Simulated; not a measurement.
Input (wB97X-V/def2-TZVP):

Input:
```yaml
crystal:
  periodic: [false, false, false]
  atoms:
    - {symbol: Mn, position_ang: [0.00000000, 0.00000000, 0.00000000]}
    - {symbol: F, position_ang: [-0.00000000, -0.00000000, -1.79756774]}
    - {symbol: F, position_ang: [0.00000000, 0.00000000, 1.79756774]}
basis:
  gaussian:
    orbitals: def2-TZVP
hamiltonian:
  xc: {name: wB97X-V}
magnetization: {spin_polarized: true, initial_magnetization: 5}
relax: {f_tol: 0.003, max_steps: 100}
```

Output:

```
Functional definition: wB97X-V
integrals: 0.05 GiB planned
784 factors; their error is unknown
integrals: 0.08 GiB planned
146 factors; integrals over basis functions are off by at most 7.0e-5 eV
mean field: 0.63 GiB planned
mean field evaluation 1: about -36750.6151 eV, gradient 3.0e1 eV
mean field evaluation 2: about -36750.3506 eV, gradient 3.5e1 eV
mean field evaluation 4: about -36753.5605 eV, gradient 2.4e0 eV
mean field evaluation 8: about -36753.6188 eV, gradient 3.5e-2 eV
mean field evaluation 16: about -36753.6987 eV, gradient 3.3e-5 eV
mean field -36753.69869750 eV, -1350.6735145812 hartree, gradient 2.2e-5 eV, S^2 8.757339; 0 other end points of the search recorded, 0 dependent functions left out
the calculation of the forces begins
reference -36753.69869600 eV, -1350.6735145264 hartree; 24, 19 occupied and 83, 88 virtual orbitals, 784 factors
relax step   1: F+E_penalty+E_count = -36753.69869750 eV  Δ(F+E_penalty+E_count) = +0.000e0 eV  max|allowed force component| = 2.361e-2 eV/Å  Δτ_max = 0.0000 Å  (30 SCF iters, accepted)
these checks for a lower state are left out or cut short: starts, cluster_reference, orbital_swaps, neighbouring_geometries, increment
integrals: 0.05 GiB planned
784 factors; their error is unknown
integrals: 0.08 GiB planned
146 factors; integrals over basis functions are off by at most 7.0e-5 eV
mean field: 0.63 GiB planned
mean field -36753.69871603 eV, -1350.6735152624 hartree, gradient 3.1e-5 eV, S^2 8.757339; 0 other end points of the search recorded, 0 dependent functions left out
the calculation of the forces begins
reference -36753.69871454 eV, -1350.6735152075 hartree; 24, 19 occupied and 83, 88 virtual orbitals, 784 factors
relax step   2: F+E_penalty+E_count = -36753.69871603 eV  Δ(F+E_penalty+E_count) = -1.854e-5 eV  max|allowed force component| = 1.099e-2 eV/Å  Δτ_max = 0.0005 Å  (24 SCF iters, accepted)
these checks for a lower state are left out or cut short: starts, cluster_reference, orbital_swaps, neighbouring_geometries, increment
integrals: 0.05 GiB planned
784 factors; their error is unknown
integrals: 0.08 GiB planned
146 factors; integrals over basis functions are off by at most 7.0e-5 eV
mean field: 0.63 GiB planned
mean field -36753.69872118 eV, -1350.6735154515 hartree, gradient 2.7e-5 eV, S^2 8.757338; 0 other end points of the search recorded, 0 dependent functions left out
the calculation of the forces begins
reference -36753.69871968 eV, -1350.6735153966 hartree; 24, 19 occupied and 83, 88 virtual orbitals, 784 factors
relax step   3: F+E_penalty+E_count = -36753.69872118 eV  Δ(F+E_penalty+E_count) = -5.144e-6 eV  max|allowed force component| = 1.874e-5 eV/Å  Δτ_max = 0.0005 Å  (24 SCF iters, accepted)
integrals: 0.05 GiB planned
784 factors; their error is unknown
integrals: 0.08 GiB planned
146 factors; integrals over basis functions are off by at most 7.0e-5 eV
mean field: 0.63 GiB planned
mean field evaluation 32: about -36753.4462 eV, gradient 6.1e0 eV
mean field -36753.69872118 eV, -1350.6735154515 hartree, gradient 2.7e-5 eV, S^2 8.757338; 1 other end points of the search recorded, 0 dependent functions left out
the calculation of the forces begins
reference -36753.69871968 eV, -1350.6735153966 hartree; 24, 19 occupied and 83, 88 virtual orbitals, 784 factors
Total energy: -36753.69871968 eV, -1350.6735153966 hartree
Atom 0 at     0.000000     0.000000     0.000000 Å, force    -0.000000    -0.000000     0.000000 eV/Å
Atom 1 at    -0.000000    -0.000000    -1.798571 Å, force    -0.000000     0.000000    -0.000019 eV/Å
Atom 2 at    -0.000000    -0.000000     1.798571 Å, force    -0.000000     0.000000     0.000019 eV/Å
Dipole moment:    -0.000000     0.000000    -0.000000 e Å
```

The spin state was set by rule; other spins were not relaxed.
